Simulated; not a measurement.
The gradient vanishes at this geometry of BeH2.

```xyz
3

Be    -0.8206    -0.0794     0.4087
H      0.6079    -0.2184     0.1424
H      0.2127     0.2977    -0.5511
```
Charge 0, spin multiplicity 3.

### Question
Is this stationary point a minimum or a saddle point for CCSD(T)/def2-TZVP, unrestricted, no frozen orbitals as run? Give the evidence from the Hessian.

### Answer
Minimum. Modes (cm⁻¹): 1027, 1672, 1929. At this level the state lies 329.3 kJ/mol above the end found at multiplicity 1. At this point <S²> of the reference = 2.00.
